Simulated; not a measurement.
PBE against PBE0 for [MoF5]+ (SMILES [F][Mo+]([F])([F])([F])[F]), multiplicity 1. Each level is taken at its own relaxed geometries (where no basis is named, def2-TZVP with def2 ECPs; DFT functionals carry a dispersion term only where D3 is named).

The structure compared is the lowest at PBE0 among those that both levels reach and that pass the checks made (modes over 15 cm⁻¹, clear bonding, no singlet with degenerate open orbitals and, where defined, T1 under 0.022 for singlets or 0.03 for open shells and <S²> within 0.1 of the pure value). Its geometry at PBE0:

```xyz
6

Mo     0.0000     0.0000     0.0000
F      1.1936    -0.7257     1.1131
F     -1.1937     0.7257    -1.1129
F      0.2072     1.5536     0.7908
F      1.0130    -0.4311    -1.3675
F     -1.2203    -1.1226     0.5767
```
Charge +1, spin multiplicity 1.

```
quantity                                 PBE   PBE0  PBE − PBE0
-------------------------------------  -----  -----  ----------
mean F–Mo bond (Å)                     1.795  1.768      +0.027
highest mode (cm⁻¹)                      803    852         -49
harmonic zero-point energy (kcal/mol)   7.70   8.15       -0.45
```

The ab initio and DFT runs are restricted. Only some starts were tried; other isomers or loose complexes may lie lower. Modes are matched by rank, not by symmetry. 

PBE0 is itself an approximate functional, so these are differences between two approximations. Differences are taken before rounding.
Like structures have the same bonds, angles within 12° and torsions within 30°; open shells and d-metal species must also agree within 0.045 Å and 12 % in the top mode, and such a diatomic may not be both longer by over 0.015 Å and stiffer by over 3 % at one level, to screen out the grossest mismatches of electronic state.
Bonds are judged by distance (1.2 times the sum of covalent radii, 1.32 for bridging hydrogen, 1.5 where pieces are held stiffly; atoms across a flat four-ring of two O, N, S or halogen bridges, and doubly bridged s-block atoms, are not joined).
